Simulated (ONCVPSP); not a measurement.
# How hard is this Hf (Z = 72) ONCV potential?

| Property | Result |
| --- | --- |
| Element | hafnium (Hf) |
| Generator | ONCVPSP 4.0.1 |
| Type | optimised norm-conserving Vanderbilt (ONCV) |
| Functional | LDA (Perdew-Wang 92) |
| Relativity | scalar-relativistic |
| Frozen core | [Kr] 4d10 4f14 |
| Valence charge | 12 |
| Reference configuration | 5s2 5p6 5d2 6s2 |
| Partial waves | 5s+6s: rc 1.90 bohr, ncon 3, nbas 6, qcut 6.3 1/bohr, 2 projectors; 5p: rc 1.85 bohr, ncon 4, nbas 8, qcut 5.8 1/bohr, 2 projectors, debl 1 Ha; 5d: rc 1.85 bohr, ncon 4, nbas 8, qcut 6.9 1/bohr, local |
| Local potential | the d channel |
| Core correction | Teter function fitted to the true core (icmod 2), fcfact 0.4 |

In the p channel the program set the typed energies aside and used -1.313, 0.250 Ha.

Q: For each optimised wave give the share of its norm inside rc, the residual kinetic energy above qcut (Ha) and the cutoffs (Ha) for errors of 10, 1, 0.1 and 0.01 mHa per electron.

A:

```
         wave  norm inside rc  residual KE  10 mHa  1 mHa  0.1 mHa  0.01 mHa
           5s           0.962      4.7e-06     9.1   13.3     16.1      19.2
           6s           0.070      3.4e-06     4.2   12.6     15.9      18.9
           5p           0.863      3.3e-05     7.6    9.6     11.9      47.2
p projector 2           0.094      6.1e-05     6.6    9.0     15.4      40.8
           5d           0.355      8.7e-08     8.9   12.4     15.4      17.9
```

The occupied waves need 13 Ha and 16 Ha for 1 and 0.1 mHa. 1 of 4 tests not solved or not reliable.

Time and hardware: the ONCVPSP run behind this needed 5 s of wall time on one thread (processor not recorded).
